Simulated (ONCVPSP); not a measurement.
# chromium: ONCV pseudisation with PBE, scalar-relativistic reference atom.

The input file (ONCVPSP 4.0.1):

```
# ATOM AND REFERENCE CONFIGURATION
# atsym  z   nc   nv     iexc    psfile
  Cr 24.00    5    1        4      upf
#
#   n    l    f
    1    0    2.00
    2    0    2.00
    2    1    6.00
    3    0    2.00
    3    1    6.00
    3    2    6.00
#
# PSEUDOPOTENTIAL AND OPTIMIZATION
# lmax
    2
#
#   l,   rc,      ep,       ncon, nbas, qcut
    0    1.65    0.08    5    8    4.60
    1    1.80    0.23    4    9    5.30
    2    1.90    0.00    5   10    9.00
#
# LOCAL POTENTIAL
# lloc, lpopt,  rc(5),   dvloc0
    4    5    1.15    6.00
#
# VANDERBILT-KLEINMAN-BYLANDER PROJECTORs
# l, nproj, debl
    0    2    1.50
    1    2    0.60
    2    2    3.80
#
# MODEL CORE CHARGE
# icmod, fcfact, rcfact
    2    0.60    0.90
#
# LOG DERIVATIVE ANALYSIS
# epsh1, epsh2, depsh
   -2.00    5.00    0.02
#
# OUTPUT GRID
# rlmax, drl
    6.00    0.01
#
# TEST CONFIGURATIONS
# ncnf
    4
# nvcnf
#   n    l    f
    2
    3    2    5.00
    4    0    1.00
#
    1
    3    2    5.00
#
    1
    3    2    4.00
#
    3
    3    2    4.00
    4    0    1.00
    4    1    1.00
#
```

Command:

```bash
oncvpsp.x < Cr.dat > Cr.out
```

Output (shortened: citation, most of the input echo, consistency checks and plot data are left out):

```
ONCVPSP  (Optimized Norm-Conservinng Vanderbilt PSeudopotential)
scalar-relativistic version 4.0.1

sratom123: lschfb convergence ERROR n,l,iter=   3   2   4
```

The run stopped because the all-electron bound-state solver failed for one shell.

The run took about 0.04 s on one core of a shared server CPU.
